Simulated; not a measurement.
Problem. The mean radii <r> (bohr) of the occupied orbitals of an atom or ion are listed with their occupations. Calculated with a radial shooting solver on a logarithmic mesh with Libxc functionals: non-relativistic Kohn-Sham, PBE, spin-polarised, spherical densities, point nucleus.

| orbital | occ. | <r> |
|---|---|---|
| 1s up | 1 | 0.01361 |
| 1s down | 1 | 0.01361 |
| 2s down | 1 | 0.05656 |
| 2s up | 1 | 0.05656 |
| 2p up | 3 | 0.04759 |
| 2p down | 3 | 0.04759 |
| 3s up | 1 | 0.1388 |
| 3s down | 1 | 0.1388 |
| 3p up | 3 | 0.1311 |
| 3p down | 3 | 0.1311 |
| 3d up | 5 | 0.1127 |
| 3d down | 5 | 0.1127 |
| 4s up | 1 | 0.2868 |
| 4s down | 1 | 0.2868 |
| 4p up | 3 | 0.2837 |
| 4p down | 3 | 0.2837 |
| 4d up | 5 | 0.2749 |
| 4d down | 5 | 0.2749 |
| 4f up | 7 | 0.2534 |
| 4f down | 7 | 0.2534 |
| 5s up | 1 | 0.5619 |
| 5s down | 1 | 0.5619 |
| 5p up | 3 | 0.5754 |
| 5p down | 3 | 0.5754 |
| 5d up | 5 | 0.6080 |
| 5d down | 5 | 0.6080 |
| 5f up | 7 | 0.6984 |
| 5f down | 7 | 0.6984 |
| 6s up | 1 | 1.192 |
| 6s down | 1 | 1.192 |
| 6p up | 3 | 1.301 |
| 6p down | 3 | 1.300 |
| 6d up | 5 | 1.787 |
| 6d down | 5 | 1.768 |
| 7s up | 1 | 3.661 |

Name the element and its charge. Open shells, if any, are filled with parallel spins first.

Solution. Z = 111, roentgenium, charge 0: Rg in [Rn] 5f14 6d10 7s1. The 1s radius gives Z: for a bare nucleus <r> = 1.5/Z, 0.01351 bohr for Z = 111, and screening makes it slightly larger (0.01361 here). The occupations add up to 111, and the charge is Z minus that.

The calculation behind this took 0.76 s of wall time on one thread (processor not recorded).
